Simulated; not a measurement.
Numerical settings for neutral astatine, [Hg] 6p5. All-electron calculation, scalar-relativistic Kohn-Sham, PBEsol, spin-polarised, spherical densities, finite nucleus; open shells are filled with parallel spins first (spin-orbit coupling, left out, can overturn this in heavy ions); Fermi nuclear charge, rms radius 5.5391 fm. Program: a radial shooting solver on a logarithmic mesh with Libxc functionals. The defaults (mesh step 0.008 in ln r, mesh end at 40 bohr or more with all orbitals vanishing there, Anderson mixing 0.5 over 9 steps, residual threshold near 1e-9 with the energy settled to 1e-9 hartree or 1e-11 of itself, here a cap of 86 iterations) give E = -22854.018 hartree and 6p at -6.388 eV in 14 iterations. Run on one thread of a shared host, so times are rough (Arm Neoverse V2): 0.28 s of CPU time, 0.28 s wall, 14 iterations on 2440 mesh points. Changes against that run (0 stands for a change within the tolerance of the run):

setting                    iterations         converged  E (mhartree)  e(6p) (meV)  CPU (s)
mesh step in ln r 0.05             14               yes        +0.295            0     0.06
mesh step in ln r 0.03             14               yes      +0.00974            0     0.09
mesh step in ln r 0.08              5                no      diverged            -     0.05
mesh end (bohr) 3                  13  level above zero     +3.08e+03    +2.48e+04     0.23
mesh end (bohr) 8                  14               yes         +2.06        +95.5     0.28
residual threshold 0.01             9               yes             0       +0.839     0.21
residual threshold 1e-13           25               yes             0            0     0.37
mixing 1                           12               yes             0            0     0.25
linear mixing, mixing 0.2          86                no             0            0      1.3
linear mixing, mixing 1            86                no     +1.85e+06     +6.4e+03      6.4
mixing history 2                   18               yes             0            0     0.34
iteration cap 5                     5                no         +5.61        +12.6     0.13

Settled on a wrong energy, with an occupied level pushed above zero by the early mesh end: mesh end (bohr) 3 (+3.08 hartree). Apart from these: settings that end as converged yet miss the energy by more than 1 mhartree: mesh end (bohr) 8 (+0.00206 hartree). A mesh that ends early acts as a hard wall.
